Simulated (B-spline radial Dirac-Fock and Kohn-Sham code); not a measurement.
# Elastic scattering of 2.18 keV electrons by neutral hassium

Calculated with a radial B-spline solver, using relativistic (Dirac) partial waves in the static field of the Dirac-Fock atom with Furness-McCarthy exchange, without polarisation or absorption potentials.

```
θ (°)  dσ/dΩ (Å²/sr)  Sherman function
    0           64.5             0.000
  0.5           63.6             0.000
    1           60.8             0.000
    2           51.4             0.000
    4           28.6             0.000
    8           6.59            -0.001
   12           2.02            -0.006
   16          0.875            -0.011
   24          0.304             0.013
   32          0.153             0.061
   45         0.0592            -0.032
   60         0.0305            -0.177
   75         0.0308             0.204
   90        0.00989             0.458
  105         0.0103            -0.522
  120         0.0400            -0.099
  135         0.0179             0.074
  150         0.0105            -0.271
  165          0.128            -0.054
  180          0.219             0.000
```

The total elastic cross section is 2.33 Å², the first transport cross section 0.414 Å² and the second, weighted with (3/2) sin²θ, 0.415 Å². The mean deflection is ⟨1 − cos θ⟩ = 0.177, and 7.3 % of the collisions scatter beyond 90°.

On this grid of angles the cross section has minima near 60°, 90°, 150°.
